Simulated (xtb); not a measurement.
Computed with GFN2-xTB in xtb 6.7.1.

```
xtb start.xyz --ohess tight --gfn 2 --chrg 0 --uhf 0 --iterations 400

# start.xyz
26

Sn    -0.017200    -0.534300    -0.573400
Sn    -0.069900    -2.960300    -2.992300
Sn    -2.442300    -0.580500    -2.990900
Sn    -2.441000    -2.950900    -0.613100
O      0.919800    -1.799800    -1.833100
O     -1.282800     0.411300    -1.829000
O     -1.281700    -1.784600     0.378500
O     -3.403400    -1.761500    -1.797700
O     -1.253400    -3.914300    -1.794900
O     -1.251500    -1.766800    -3.949500
H      0.810300    -3.940400    -3.963700
H     -3.414600     0.293800    -3.975800
H     -3.418000    -3.927000     0.264900
C      1.259500     0.713000     0.677200
C      0.548200     1.186600     1.914700
C      1.514700     1.959700     2.822200
C      1.989600     3.273700     2.214600
H      2.116300     0.080600     0.898200
H      1.553500     1.521300     0.013900
H     -0.289700     1.832500     1.645200
H      0.155100     0.331500     2.468000
H      0.994000     2.168400     3.757700
H      2.375200     1.329000     3.052600
H      2.569900     3.831500     2.945200
H      2.618700     3.103400     1.345300
H      1.140800     3.883900     1.915000
```

Output:

```
[...]
                            10 O    0.117
    13   1 H    0.969 --     4 Sn   0.565     7 O    0.134     8 O    0.119
                             9 O    0.117
    14   6 C    3.888 --    15 C    1.045    18 H    0.971    19 H    0.969
                             1 Sn   0.449     5 O    0.149     6 O    0.136
                             7 O    0.133
    15   6 C    3.982 --    14 C    1.045    16 C    0.972    20 H    0.963
                            21 H    0.960
    16   6 C    3.970 --    17 C    1.021    23 H    0.977    15 C    0.972
                            22 H    0.970
    17   6 C    3.994 --    16 C    1.021    25 H    0.987    26 H    0.986
                            24 H    0.985
    18   1 H    0.994 --    14 C    0.971
    19   1 H    0.993 --    14 C    0.969
    20   1 H    0.994 --    15 C    0.963
    21   1 H    0.994 --    15 C    0.960
    22   1 H    0.993 --    16 C    0.970
    23   1 H    0.998 --    16 C    0.977
    24   1 H    0.997 --    17 C    0.985
    25   1 H    0.999 --    17 C    0.987
    26   1 H    0.998 --    17 C    0.986
 ---------------------------------------------------------------------------

Topologies differ in total number of bonds
Writing topology from bond orders to xtbtopo.mol

molecular dipole:
                 x           y           z       tot (Debye)
 q only:        0.929       1.376       1.514
   full:        1.137       1.358       1.456       5.826
molecular quadrupole (traceless):
                xx          xy          yy          xz          yz          zz
 q only:       -0.371       0.022      -0.504       0.110       1.137       0.875
  q+dip:        0.850      -1.272      -1.104      -0.440      -0.499       0.254
   full:        0.976       0.087      -1.121       0.607       0.474       0.145

           -------------------------------------------------
          |                Geometry Summary                 |
           -------------------------------------------------

      molecular mass/u    :      630.9751125
   center of mass at/Å    :       -0.8977775      -1.4524586      -1.4638606
  moments of inertia/u·Å² :        0.1724926E+04   0.3470565E+04   0.3480695E+04
rotational constants/cm⁻¹ :        0.9772959E-02   0.4857317E-02   0.4843180E-02

 * 26 selected distances

     #   Z          #   Z                                           value/Å
     1  50 Sn       5   8 O                                       2.0051127
     2  50 Sn       5   8 O                                       1.9306300
     3  50 Sn       6   8 O                                       1.9110167
     4  50 Sn       7   8 O                                       1.9053954
     3  50 Sn       8   8 O                                       1.9320577
     4  50 Sn       8   8 O                                       1.9358247
     2  50 Sn       9   8 O                                       1.9268512
     4  50 Sn       9   8 O                                       1.9407031
     2  50 Sn      10   8 O                                       1.9275208
     3  50 Sn      10   8 O                                       1.9402545
     2  50 Sn      11   1 H                                       1.6376635
     3  50 Sn      12   1 H                                       1.6375283
     4  50 Sn      13   1 H                                       1.6374550
     1  50 Sn      14   6 C                                       2.1877212 (max)
    14   6 C       15   6 C                                       1.5034998
    15   6 C       16   6 C                                       1.5345128
    16   6 C       17   6 C                                       1.5234814
    14   6 C       18   1 H                                       1.0861917
    14   6 C       19   1 H                                       1.0849665 (min)
    15   6 C       20   1 H                                       1.0919868
    15   6 C       21   1 H                                       1.0922271
    16   6 C       22   1 H                                       1.0912973
    16   6 C       23   1 H                                       1.0913648
    17   6 C       24   1 H                                       1.0871375
    17   6 C       25   1 H                                       1.0864465
    17   6 C       26   1 H                                       1.0870981

 * 5 distinct bonds (by element types)

   Z      Z             #   av. dist./Å        max./Å        min./Å
   1 H    6 C           9     1.0887463     1.0922271     1.0849665
   6 C    6 C           3     1.5204980     1.5345128     1.5034998
   1 H   50 Sn          3     1.6375489     1.6376635     1.6374550
   6 C   50 Sn          1     2.1877212     2.1877212     2.1877212
   8 O   50 Sn         10     1.9355367     2.0051127     1.9053954

           -------------------------------------------------
          |               Frequency Printout                |
           -------------------------------------------------
 projected vibrational frequencies (cm⁻¹)
eigval :       -0.00    -0.00    -0.00    -0.00     0.00     0.00
eigval :        8.77    15.64    21.67    76.08    96.07   104.47
eigval :      106.66   120.73   138.68   138.90   149.70   151.54
eigval :      157.85   168.72   178.06   216.34   227.01   235.41
eigval :      240.89   248.86   256.90   258.91   270.43   298.34
eigval :      325.43   327.35   370.25   378.92   392.41   397.08
eigval :      442.23   447.81   449.59   459.31   462.43   468.94
eigval :      499.93   512.56   516.68   561.29   707.72   799.75
eigval :      866.41   920.49   994.85  1014.70  1084.23  1108.67
eigval :     1125.69  1166.86  1240.75  1258.74  1304.62  1337.65
eigval :     1395.93  1416.79  1456.81  1481.43  1497.71  1505.05
eigval :     1784.31  1794.96  1796.66  2959.18  2964.04  2983.86
eigval :     2988.62  2993.75  3006.00  3043.91  3045.53  3052.14
 reduced masses (amu)
   1: 52.28   2: 80.46   3: 96.18   4: 97.63   5: 94.99   6: 66.68   7: 46.45   8: 40.25
   9: 31.38  10: 17.63  11: 16.82  12: 87.56  13: 93.29  14: 64.56  15:104.33  16:104.31
  17: 23.78  18: 25.28  19: 24.70  20: 60.67  21: 41.64  22: 64.10  23: 19.14  24: 20.31
  25: 18.22  26: 27.64  27: 26.28  28: 27.83  29: 15.08  30: 15.86  31: 18.42  32: 17.74
  33: 15.35  34: 29.58  35: 24.35  36: 17.52  37:  9.73  38: 10.86  39: 10.64  40: 14.32
  41: 15.36  42: 11.83  43: 24.51  44: 24.07  45: 24.56  46: 19.53  47:  3.21  48:  2.84
  49:  3.54  50:  7.13  51:  4.00  52:  5.17  53:  4.84  54:  7.97  55:  5.92  56:  6.09
  57:  3.00  58:  2.40  59:  3.65  60:  4.43  61:  2.31  62:  3.13  63:  2.06  64:  1.92
  65:  1.57  66:  1.55  67:  2.30  68:  2.26  69:  2.25  70:  1.91  71:  1.59  72:  1.96
  73:  1.60  74:  1.50  75:  1.97  76:  1.89  77:  1.89  78:  1.39
 IR intensities (km·mol⁻¹)
   1:  0.34   2:  0.18   3:  0.05   4:  0.02   5:  0.00   6:  0.27   7:  0.08   8:  0.11
   9:  0.11  10:  0.78  11:  2.46  12:  0.48  13:  0.04  14: 20.49  15: 18.88  16: 18.98
  17:  0.86  18:  0.37  19:  0.00  20:  1.98  21:  0.30  22:  1.12  23:  4.22  24:  2.35
  25:  0.05  26:  1.07  27: 26.71  28: 26.66  29:  0.54  30:117.39  31:  8.88  32:  6.84
  33:  6.45  34: 59.36  35: 67.51  36: 38.52  37: 64.71  38:126.87  39:104.97  40: 36.46
  41: 74.65  42:  2.41  43:892.93  44:527.00  45:544.36  46:265.70  47: 30.46  48: 19.79
  49:  1.85  50:  3.28  51:  8.13  52:  3.07  53: 20.75  54: 25.96  55: 13.88  56: 23.82
  57:  1.06  58: 15.02  59: 30.27  60: 11.32  61:  2.43  62:  7.80  63:  6.48  64:  1.01
  65:  4.37  66:  5.04  67:274.53  68:692.43  69:702.87  70: 16.50  71: 22.04  72: 26.98
  73: 16.85  74: 25.83  75: 12.24  76: 36.03  77: 36.55  78: 23.45
 Raman intensities (Ä⁴*amu⁻¹)
   1:  0.00   2:  0.00   3:  0.00   4:  0.00   5:  0.00   6:  0.00   7:  0.00   8:  0.00
   9:  0.00  10:  0.00  11:  0.00  12:  0.00  13:  0.00  14:  0.00  15:  0.00  16:  0.00
  17:  0.00  18:  0.00  19:  0.00  20:  0.00  21:  0.00  22:  0.00  23:  0.00  24:  0.00
  25:  0.00  26:  0.00  27:  0.00  28:  0.00  29:  0.00  30:  0.00  31:  0.00  32:  0.00
  33:  0.00  34:  0.00  35:  0.00  36:  0.00  37:  0.00  38:  0.00  39:  0.00  40:  0.00
  41:  0.00  42:  0.00  43:  0.00  44:  0.00  45:  0.00  46:  0.00  47:  0.00  48:  0.00
Refinement of some symmetry elements was terminated before convergence was reached.
Some symmetry elements may remain unidentified.
Molecule has no symmetry elements
It seems to be the C1 point group
  49:  0.00  50:  0.00  51:  0.00  52:  0.00  53:  0.00  54:  0.00  55:  0.00  56:  0.00
  57:  0.00  58:  0.00  59:  0.00  60:  0.00  61:  0.00  62:  0.00  63:  0.00  64:  0.00
  65:  0.00  66:  0.00  67:  0.00  68:  0.00  69:  0.00  70:  0.00  71:  0.00  72:  0.00
  73:  0.00  74:  0.00  75:  0.00  76:  0.00  77:  0.00  78:  0.00
 output can be read by thermo (or use thermo option).
 writing <g98.out> molden fake output.
 recommended (thermochemical) frequency scaling factor: 1.0
           -------------------------------------------------
          |             Thermodynamic Functions             |
           -------------------------------------------------

c1  symmetry found (for desy threshold:  0.10E+00) used in thermo

          ...................................................
          :                      SETUP                      :
          :.................................................:
          :  # frequencies                          72      :
          :  # imaginary freq.                       0      :
          :  linear?                             false      :
          :  only rotor calc.                    false      :
          :  symmetry                               c1      :
          :  rotational number                       1      :
          :  scaling factor                  1.0000000      :
          :  rotor cutoff                   50.0000000 cm⁻¹ :
          :  imag. cutoff                  -20.0000000 cm⁻¹ :
          :.................................................:

    mode    ω/cm⁻¹     T·S(HO)/kcal·mol⁻¹    T·S(FR)/kcal·mol⁻¹   T·S(vib)
   ------------------------------------------------------------------------
       1      8.77    -2.46611 (  0.09%)    -1.57195 ( 99.91%)    -1.57280
       2     15.64    -2.12375 (  0.95%)    -1.40081 ( 99.05%)    -1.40766
       3     21.67    -1.93056 (  3.41%)    -1.30418 ( 96.59%)    -1.32552
       4     76.08    -1.18945 ( 84.28%)    -0.93216 ( 15.72%)    -1.14901
       5     96.07    -1.05322 ( 93.16%)    -0.86307 (  6.84%)    -1.04023
       6    104.47    -1.00451 ( 95.01%)    -0.83824 (  4.99%)    -0.99622
       7    106.66    -0.99246 ( 95.39%)    -0.83208 (  4.61%)    -0.98508
       8    120.73    -0.92089 ( 97.14%)    -0.79540 (  2.86%)    -0.91731
       9    138.68    -0.84136 ( 98.34%)    -0.75432 (  1.66%)    -0.83992
      10    138.90    -0.84048 ( 98.35%)    -0.75386 (  1.65%)    -0.83905
      11    149.70    -0.79786 ( 98.77%)    -0.73168 (  1.23%)    -0.79704
      12    151.54    -0.79093 ( 98.83%)    -0.72806 (  1.17%)    -0.79019
      13    157.85    -0.76784 ( 99.00%)    -0.71597 (  1.00%)    -0.76732
      14    168.72    -0.73036 ( 99.23%)    -0.69624 (  0.77%)    -0.73010
      15    178.06    -0.70024 ( 99.38%)    -0.68028 (  0.62%)    -0.70012
      16    216.34    -0.59318 ( 99.72%)    -0.62260 (  0.28%)    -0.59327
      17    227.01    -0.56723 ( 99.77%)    -0.60834 (  0.23%)    -0.56733
      18    235.41    -0.54778 ( 99.80%)    -0.59757 (  0.20%)    -0.54788
      19    240.89    -0.53558 ( 99.81%)    -0.59076 (  0.19%)    -0.53568
      20    248.86    -0.51837 ( 99.84%)    -0.58111 (  0.16%)    -0.51847
      21    256.90    -0.50170 ( 99.86%)    -0.57169 (  0.14%)    -0.50180
      22    258.91    -0.49765 ( 99.86%)    -0.56939 (  0.14%)    -0.49775
      23    270.43    -0.47508 ( 99.88%)    -0.55649 (  0.12%)    -0.47518
      24    298.34    -0.42522 ( 99.92%)    -0.52739 (  0.08%)    -0.42530
   ------------------------------------------------------------------------

   temp. (K)  partition function   enthalpy   heat capacity  entropy
                                   cal/mol     cal/K/mol   cal/K/mol   J/K/mol
 298.15  VIB  0.983E+10            12703.898     69.135     80.649
         ROT  0.110E+08              888.752      2.981     35.206
         INT  0.108E+18            13592.651     72.115    115.855
         TR   0.153E+29             1481.254      4.968     45.188
         TOT                       15073.9047    77.0836   161.0432   673.8048

       T/K    H(0)-H(T)+PV         H(T)/Eh          T*S/Eh         G(T)/Eh
   ------------------------------------------------------------------------
    298.15    0.240218E-01    0.176651E+00    0.765168E-01    0.100135E+00
   ------------------------------------------------------------------------

         :::::::::::::::::::::::::::::::::::::::::::::::::::::
         ::                  THERMODYNAMIC                  ::
         :::::::::::::::::::::::::::::::::::::::::::::::::::::
         :: total free energy         -47.371568156755 Eh   ::
         ::.................................................::
         :: total energy              -47.471702767375 Eh   ::
         :: zero point energy           0.152629645278 Eh   ::
         :: G(RRHO) w/o ZPVE           -0.052495034658 Eh   ::
         :: G(RRHO) contrib.            0.100134610620 Eh   ::
         :::::::::::::::::::::::::::::::::::::::::::::::::::::

optimized geometry written to: xtbopt.xyz

           -------------------------------------------------
          | TOTAL ENERGY              -47.471702767375 Eh   |
          | TOTAL ENTHALPY            -47.295051325950 Eh   |
          | TOTAL FREE ENERGY         -47.371568156755 Eh   |
          | GRADIENT NORM               0.000239780538 Eh/α |
          | HOMO-LUMO GAP               3.452656373032 eV   |
           -------------------------------------------------

------------------------------------------------------------------------
```

Cost: very roughly 7 core-seconds.
